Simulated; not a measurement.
Gas-phase reaction in SMILES: C=CCCC(C)C [5-methylhex-1-ene] → C=CC[CH]C(C)C + H atom (the C-H bond at the site shown breaks; other sites are not compared here)
Geometries: B3LYP-D3(BJ)/def2-TZVP minima from the program, one conformer each, not searched for the lowest.
Geometry of the first species:
```xyz
21

C     -2.4693    -0.9369    -0.7997
C     -1.3808     0.1245    -0.6355
C     -1.9454     1.3696     0.0502
C     -0.1767    -0.4599     0.1124
C      1.0474     0.4617     0.1797
C      2.2052    -0.1787     0.8796
C      3.3872    -0.4331     0.3332
H     -2.0893    -1.8183    -1.3203
H     -3.3178    -0.5495    -1.3675
H     -2.8429    -1.2611     0.1757
H     -1.0397     0.4148    -1.6368
H     -2.2638     1.1354     1.0703
H     -1.2141     2.1766     0.1051
H     -2.8152     1.7499    -0.4893
H     -0.4857    -0.7281     1.1297
H      0.1219    -1.3942    -0.3719
H      1.3443     0.7523    -0.8324
H      0.7794     1.3822     0.7077
H      2.0321    -0.4632     1.9153
H      3.6025    -0.1700    -0.6967
H      4.1827    -0.9092     0.8920
```

Property: bond dissociation energy (electronic energy difference), in eV. Valence correlation only, unless marked. Open shells are spin-unrestricted. No spin-orbit coupling. Non-relativistic. CBS marks a two-point X^-3 extrapolation of the correlation energy; Hartree-Fock from the larger set. [CCSD(T)-MP2]/basis is that difference in the basis named.

```csv
level,program,bond dissociation energy (eV)
PBE0/6-31G*,unnamed code,4.46
r2SCANh/def2-TZVPD,unnamed code,4.36
HSE06-D3(BJ)/def2-TZVPD,unnamed code + dftd3,4.42
HSE06/def2-TZVPD,unnamed code,4.42
LC-wPBE-D3(BJ)/def2-TZVPD,unnamed code + dftd3,?
CCSD/STO-3G,unnamed code,5.27
CCSD/6-31G,unnamed code,?
"RI-MP2/CBS(cc-pVTZ,cc-pVQZ)+[CCSD(T)-MP2]/cc-pVTZ",unnamed code,?
```

**Question.** What belongs in the gaps?

**Answer.** 
- LC-wPBE-D3(BJ)/def2-TZVPD, bond dissociation energy (eV): 4.44
- CCSD/6-31G, bond dissociation energy (eV): 4.14
- RI-MP2/CBS(cc-pVTZ,cc-pVQZ)+[CCSD(T)-MP2]/cc-pVTZ, bond dissociation energy (eV): 4.66
